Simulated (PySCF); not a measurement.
An unknown is described by computed data only.

Formula: C2H3Cl3InN.

| Quantity | Value |
| --- | --- |
| Polarisability | 107.4 au [wB97X-D/def2-SVPD] |
| UV, strongest line | among the 10 lowest singlet transitions: S6 at 6.16 eV (201 nm, f = 0.083) [TDDFT wB97X-D/def2-SVPD] |
| UV, first state | lowest singlet excitation: 5.80 eV (214 nm, f = 0.000) [TDDFT wB97X-D/def2-SVPD] |
| 13C NMR | chemical shifts (computed TMS as zero) by class: 145.1 (1 C), 26.2 (1 C) ppm [GIAO PBE0/pcSseg-1 (def2-TZVP on In)] |
| Dipole | 9.60 D [wB97X-D/def2-SVPD] |
| Rotational structure | rotational constants A, B, C: 0.895, 0.591, 0.584 GHz [PBE0-D3(BJ)/def2-SVP] |
| 1H NMR | chemical shifts (computed TMS as zero) by class: 3.40 (3 H) ppm [GIAO PBE0/pcSseg-1 (def2-TZVP on In)] |

Gas-phase values; electronic properties from PySCF, density fitting. Levels stand in brackets. Isolated species at its PBE0-D3(BJ)/def2-SVP geometry, gas phase. Atoms past krypton carry effective core potentials; spin–orbit coupling is left out. NMR classes are plain means over equivalent atoms (diastereotopic ones count apart unless rotation or inversion swaps them), as if these changed places fast.

Q: Propose a structure and show how it fits.

A: 2 carbons fall into 2 classes; from least to most shielded: carbon bonded to In and N (145.1 ppm), carbon bonded to N and 3 H (26.2 ppm). All hydrogens form one class (3.40 ppm): hydrogen on carbon. By its constants the optimised geometry is a nearly prolate symmetric top. Structure: In(CNMe)Cl3 (`C[N+]#[C-]->[In]([Cl])([Cl])[Cl]`). The assignments are read from this structure; whether some other isomer fits the data as well wasn't checked. NMR values of atoms bound to In lack the spin–orbit term that these neighbours bring.

Wall-clock times with 10 atoms in the input: PBE0/pcSseg-1 In:def2-TZVP NMR shielding, 20 s; PBE0-D3(BJ)/def2-SVP geometry optimisation, 73 s; TDDFT wB97X-D/def2-SVPD, 2.6 min. They ran on one thread of AMD EPYC 9B45. Each time covers all that its run computed. The hosts were shared, so the times are rough.
